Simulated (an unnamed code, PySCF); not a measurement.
Stretching the C1–Al2 bond in CH5Al (SMILES [CH3][AlH2]) (multiplicity 1 held, fragments rigid). Energies count from the point at 1.955 Å.
Geometry at that point (charge 0, multiplicity 1):
```json
[
 {"atom": "C", "x (Å)": "-1.2351", "y (Å)": "-0.0945", "z (Å)": "-0.0008"},
 {"atom": "Al", "x (Å)": "0.7144", "y (Å)": "0.0494", "z (Å)": "-0.0025"},
 {"atom": "H", "x (Å)": "-1.6801", "y (Å)": "0.5444", "z (Å)": "-0.7695"},
 {"atom": "H", "x (Å)": "-1.5925", "y (Å)": "-1.1140", "z (Å)": "-0.1561"},
 {"atom": "H", "x (Å)": "-1.6392", "y (Å)": "0.2555", "z (Å)": "0.9557"},
 {"atom": "H", "x (Å)": "1.3987", "y (Å)": "1.4781", "z (Å)": "0.0298"},
 {"atom": "H", "x (Å)": "1.6360", "y (Å)": "-1.2390", "z (Å)": "-0.0221"}
]
```

```
level                                      energy at R = 6.256 Å (eV)  cost
-----------------------------------------  --------------------------  ----
R-HF/3-21G                                                      7.743     -
R-HF/6-31G*                                                     7.578     -
U-HF/6-31G*                                                     2.955     -
R-HF/cc-pV(T+d)Z                                                7.357     -
U-HF/cc-pV(T+d)Z                                                2.939     -
R-PBE/cc-pV(T+d)Z                                               4.917    ×1
U-PBE/cc-pV(T+d)Z                                               3.981     -
R-r2SCAN/cc-pV(T+d)Z                                            5.332  ×0.9
U-r2SCAN/cc-pV(T+d)Z                                            3.863     -
R-B3LYP/cc-pV(T+d)Z                                             5.371    ×1
U-B3LYP/cc-pV(T+d)Z                                             3.916     -
R-wB97X-V/cc-pV(T+d)Z                                           6.942    ×1
U-wB97X-V/cc-pV(T+d)Z                                           4.206     -
R-MP2/6-31G*                                                    4.127     -
R-MP2/cc-pV(T+d)Z                                               4.466     -
U-MP2/cc-pV(T+d)Z                                               4.139     -
R-SCS-MP2/cc-pV(T+d)Z                                           3.957     -
U-SCS-MP2/cc-pV(T+d)Z                                           4.110     -
R-CCSD/cc-pV(T+d)Z                                              4.783     -
U-CCSD/cc-pV(T+d)Z                                              3.961     -
R-CCSD(T)/cc-pV(T+d)Z                                           3.645    ×9
U-CCSD(T)/cc-pV(T+d)Z                                           4.041     -
CASSCF(2,2)/cc-pV(T+d)Z                                         3.391     -
SC-NEVPT2 on CASSCF(2,2)/cc-pV(T+d)Z                            4.047     -
FIC-NEVPT4(SD) on CASSCF(2,2)/cc-pV(T+d)Z                       4.006     -
FIC-MRCISD on CASSCF(2,2)/cc-pV(T+d)Z                           3.945     -
FIC-MRCISD+Q on CASSCF(2,2)/cc-pV(T+d)Z                         4.011     -
```

The rows run from 2.939 (U-HF/cc-pV(T+d)Z) to 7.743 eV (R-HF/3-21G). In cc-pV(T+d)Z the value moves U-HF 2.939, U-MP2 4.139, U-CCSD 3.961, U-CCSD(T) 4.041, a shift of 1.102 from U-HF to U-CCSD(T). The 4 U-functionals in cc-pV(T+d)Z without D3 or D4 span 0.343, from U-r2SCAN to U-wB97X-V. With the bond this far stretched, coupled cluster on a closed-shell reference breaks down: R-CCSD ends too high (4.783 eV) and R-CCSD(T) too low (3.645 eV), against 4.041 eV from U-CCSD(T) and 4.011 eV from FIC-MRCISD+Q, which is a failure of the restricted method and not the bond's true energy.

Restricted levels (R-, RO-) in cc, def2 and unpolarised 6-31G sets keep to the state of the molecule at rest. Unrestricted levels (U-) break spin symmetry where that is lower. Active spaces are followed from a long bond inwards. Curves can end on different states.

Correlated levels freeze the cores. Rows in 3-21G, 6-31G* carry no dispersion term and start afresh at each structure (6-31G* with six Cartesian d functions). MP2/6-31G* freezes PySCF's default core.

Doubts at one or more of the structures used: a restricted determinant that unrestricted orbitals would lower (R-HF/3-21G, R-HF/6-31G*, R-HF/cc-pV(T+d)Z, R-PBE/cc-pV(T+d)Z, R-r2SCAN/cc-pV(T+d)Z, R-B3LYP/cc-pV(T+d)Z, R-wB97X-V/cc-pV(T+d)Z, R-MP2/6-31G*, R-MP2/cc-pV(T+d)Z, R-SCS-MP2/cc-pV(T+d)Z, R-CCSD/cc-pV(T+d)Z, R-CCSD(T)/cc-pV(T+d)Z); a spin-contaminated determinant (U-HF/6-31G*, U-HF/cc-pV(T+d)Z, U-PBE/cc-pV(T+d)Z, U-r2SCAN/cc-pV(T+d)Z, U-B3LYP/cc-pV(T+d)Z, U-wB97X-V/cc-pV(T+d)Z, U-MP2/cc-pV(T+d)Z, U-SCS-MP2/cc-pV(T+d)Z, U-CCSD/cc-pV(T+d)Z, U-CCSD(T)/cc-pV(T+d)Z); other coupled-cluster roots lie near (R-CCSD/cc-pV(T+d)Z, R-CCSD(T)/cc-pV(T+d)Z).

Codes used: unnamed code (Gaussian basis) for Hartree–Fock, density functionals and correlated methods; PySCF for 3-21G rows, 6-31G* rows. Values without a source in brackets are computed.

Costs are rough ratios of core time to R-PBE/cc-pV(T+d)Z (about 3 s over the structures, on one shared machine); a dash marks a level with no comparable run of its own.

The unnamed code is a program for electronic structure.
